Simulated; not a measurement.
Program: an electronic-structure code.

The input (input.yaml):

```yaml
crystal:
  lattice:
    - [7.67918, 0.0, 0.0]
    - [0.0, 7.67918, 0.0]
    - [0.0, 0.0, 18.2555]
  atoms:
    - { symbol: H, position: [0.409392, 0.0, 0.054778] }
    - { symbol: H, position: [0.090608, 0.0, 0.054778] }
    - { symbol: H, position: [0.909392, 0.0, 0.054778] }
    - { symbol: H, position: [0.590608, 0.0, 0.054778] }
    - { symbol: H, position: [0.409392, 0.5, 0.054778] }
    - { symbol: H, position: [0.090608, 0.5, 0.054778] }
    - { symbol: H, position: [0.909392, 0.5, 0.054778] }
    - { symbol: H, position: [0.590608, 0.5, 0.054778] }
    - { symbol: Si, position: [0.25, 0.0, 0.1021884] }
    - { symbol: Si, position: [0.75, 0.0, 0.1021884] }
    - { symbol: Si, position: [0.25, 0.5, 0.1021884] }
    - { symbol: Si, position: [0.75, 0.5, 0.1021884] }
    - { symbol: Si, position: [0.24817285, 0.24977764, 0.1747359] }
    - { symbol: Si, position: [0.74713757, 0.25027353, 0.17358065] }
    - { symbol: Si, position: [0.2550586, 0.74941942, 0.17711406] }
    - { symbol: Si, position: [0.75074763, 0.75042217, 0.17965035] }
    - { symbol: Si, position: [-0.00527451, 0.24627492, 0.24755454] }
    - { symbol: Si, position: [0.49940779, 0.24455004, 0.24809423] }
    - { symbol: Si, position: [0.00732161, 0.75477699, 0.25263102] }
    - { symbol: Si, position: [0.49891091, 0.75188308, 0.25707748] }
    - { symbol: Si, position: [0.01223707, 0.00619773, 0.32786763] }
    - { symbol: Si, position: [0.47822214, 0.00809134, 0.3310786] }
    - { symbol: Si, position: [0.00499638, 0.49907566, 0.32439528] }
    - { symbol: Si, position: [0.49973151, 0.49085085, 0.32912767] }
    - { symbol: Si, position: [0.24009625, 0.06850064, 0.41319803] }
    - { symbol: Si, position: [0.74891031, 0.06718667, 0.38732226] }
    - { symbol: Si, position: [0.2476713, 0.35458941, 0.37017402] }
    - { symbol: Si, position: [0.76202717, 0.4171565, 0.3919103] }
    - { symbol: C, position: [0.82837718, 0.23616286, 0.44324165] }
magnetization:
  spin_polarized: true
basis:
  ecutwfc: 420.0
kpoints:
  mp_grid: { grid: [2, 2, 1] }
hamiltonian:
  xc: pbe
  pseudopotentials: { kind: paw, paw: { folder: soft_1 } }
scf:
  occupations: { method: gaussian, width: 0.05 }
  lower_state_search: "off"
  max_iter: 61
neb:
  images: 3
  f_tol: 0.2
  max_iterations: 8
  order_check: false
  constraints: [{ sites: [0, 1, 2, 3, 4, 5, 6, 7, 8, 9, 10, 11] }]
  final_atoms:
    - { symbol: H, position: [0.40939201, 0.0, 0.05477801] }
    - { symbol: H, position: [0.09060797, 0.0, 0.05477801] }
    - { symbol: H, position: [0.90939198, 0.0, 0.05477801] }
    - { symbol: H, position: [0.59060795, 0.0, 0.05477801] }
    - { symbol: H, position: [0.40939201, 0.49999998, 0.05477801] }
    - { symbol: H, position: [0.09060797, 0.49999998, 0.05477801] }
    - { symbol: H, position: [0.90939198, 0.49999998, 0.05477801] }
    - { symbol: H, position: [0.59060795, 0.49999998, 0.05477801] }
    - { symbol: Si, position: [0.24999999, 0.0, 0.10218838] }
    - { symbol: Si, position: [0.74999997, 0.0, 0.10218838] }
    - { symbol: Si, position: [0.24999999, 0.49999998, 0.10218838] }
    - { symbol: Si, position: [0.74999997, 0.49999998, 0.10218838] }
    - { symbol: Si, position: [0.25297322, 0.25024524, 0.17360503] }
    - { symbol: Si, position: [0.75187234, 0.24976431, 0.1748181] }
    - { symbol: Si, position: [0.24932845, 0.75036104, 0.17961986] }
    - { symbol: Si, position: [0.7449168, 0.74941958, 0.17713566] }
    - { symbol: Si, position: [0.00546544, 0.24629452, 0.24761811] }
    - { symbol: Si, position: [0.50063481, 0.24450352, 0.24815547] }
    - { symbol: Si, position: [-0.00718771, 0.75466986, 0.25260051] }
    - { symbol: Si, position: [0.50098078, 0.75179867, 0.2570565] }
    - { symbol: Si, position: [-0.0121769, 0.00593824, 0.32781375] }
    - { symbol: Si, position: [0.52133105, 0.00790177, 0.33102967] }
    - { symbol: Si, position: [-0.00543923, 0.49906355, 0.32437157] }
    - { symbol: Si, position: [0.49976815, 0.49090617, 0.32909378] }
    - { symbol: Si, position: [0.25093055, 0.06754599, 0.38740344] }
    - { symbol: Si, position: [0.75961399, 0.06825292, 0.41296562] }
    - { symbol: Si, position: [0.23763031, 0.41725967, 0.39184882] }
    - { symbol: Si, position: [0.75167329, 0.35446244, 0.37009196] }
    - { symbol: C, position: [1.17010532, 0.23654381, 0.44309328] }
  optimiser: quickmin
```

Run as:

```bash
$ dft run input.yaml --threads 2 --pin off --max-ram 5120MiB --backend cpu --events-out ev --progress --plain --runs-dir out
```

What happens when this is run?

The input was rejected before any iteration.

```
Error: YAML parse error: error: line 85 column 14: unknown variant `quickmin`, expected one of quadratic_models, fire, lbfgs
  --> <input>:85:14
   |
83 |     - { symbol: Si, position: [0.75167329, 0.35446244, 0.37009196] }
84 |     - { symbol: C, position: [1.17010532, 0.23654381, 0.44309328] }
85 |   optimiser: quickmin
   |              ^ unknown variant `quickmin`, expected one of quadratic_models, fire, lbfgs
86 | checkpoint: { write: ck, compress: false, write_wavefunctions: false, write_ev…
```

The PBE path search behind this (29 atoms in its input) lasted 0.02 s of wall time on 2 threads of Intel Xeon 6975P-C (Granite Rapids). The host was shared, so the time is rough. The program was a development build.
